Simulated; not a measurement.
Reactions of GeH$_{9}$N$_{3}$Si, SMILES `N[SiH2][NH][GeH2][NH2]`.

Isolated molecules relaxed with PBE0-D4/def2-TZVP; ΔE leaves out vibrations. CCSD(T)/CBS is the MP2 limit (def2-TZVPP, def2-QZVPP) plus CCSD(T) − MP2 in def2-TZVPP, frozen cores. This one scheme is used for every species. Functionals use def2-TZVPP. Elements past krypton have def2 core potentials. For Ge, Sn, Te outer-core shells are correlated without core-valence functions, which leaves a few kJ/mol of doubt a bond. Scalar relativity is left out up to krypton. One conformer a species, not always the lowest.

```
                                                                                               reaction  MP2/CBS(def2) (eV)  r2SCAN-D4 (eV)  CCSD(T)/CBS(def2) (eV)
                       `N[SiH2][NH][GeH2][NH2]` + `C[SiH](N)CN` → `C[SiH](N)[GeH2][NH2]` + `NCN[SiH2]N`                0.76            0.62                    0.69
                `N[SiH2][NH][GeH2][NH2]` + `[NH2][GeH2][OH]` → `[NH2][GeH2][O][GeH2][NH2]` + `N[SiH2]N`               -0.38           -0.41                   -0.38
                   `N[SiH2][NH][GeH2][NH2]` + `[CH3][SnH3]` → `[CH3][SnH2][SiH2]N` + `[NH2][GeH2][NH2]`                0.61            0.58                    0.60
                           `N[SiH2][NH][GeH2][NH2]` + `N[SiH2]S` → `N[SiH2][S][GeH2][NH2]` + `N[SiH2]N`               -0.49           -0.52                   -0.44
                                 `N[SiH2][NH][GeH2][NH2]` + `NCCO` → `N[CH2][GeH2][NH2]` + `N[SiH2]NCO`                0.75            0.69                    0.73
                                         `N[SiH2][NH][GeH2][NH2]` + H–F → `[NH2][GeH2][F]` + `N[SiH2]N`               -0.47           -0.64                   -0.49
                     `N[SiH2][NH][GeH2][NH2]` + `N[SiH](N)F` → `N[SiH2]N[SiH](N)F` + `[NH2][GeH2][NH2]`                0.05            0.02                    0.04
`N[SiH2][NH][GeH2][NH2]` + `N[Si@H](Cl)O[Si@@H](N)O` → `[NH2][GeH2][O][SiH](N)Cl` + `N[SiH2]N[SiH](N)O`                0.09            0.03                    0.09
                                     `N[SiH2][NH][GeH2][NH2]` + `OBF` → `[NH2][GeH2][O]BF` + `N[SiH2]N`               -0.20           -0.25                   -0.21
                                  `N[SiH2][NH][GeH2][NH2]` + H₂Te → `N[SiH2][TeH]` + `[NH2][GeH2][NH2]`                0.04            0.06                    0.10
```

Largest T1 diagnostic: 0.013, for `OBF`.

Wall times of runs on species here (2 to 15 atoms): PBE0-D4/def2-TZVPP single point (26 runs), 0.15 to 9.5 s each on 2 to 4 threads, plus one NVIDIA H100 GPU for 8 of the runs; CCSD(T)/def2-QZVPP single point (6 runs), 0.75 to 80 s each on 2 threads, plus one NVIDIA H100 GPU for 3 of the runs; MP2/def2-QZVPP single point (20 runs), 3.5 to 45 s each on 2 to 4 threads, plus one NVIDIA H100 GPU for 8 of the runs; PBE0-D4/def2-TZVP vibrational analysis (13 runs), 1.2 s to 4.9 min each on 2 to 4 threads. They ran on various AMD EPYC and Arm Neoverse processors (where recorded). Some hosts and some GPUs were shared, so the times are rough. The program was a development build.
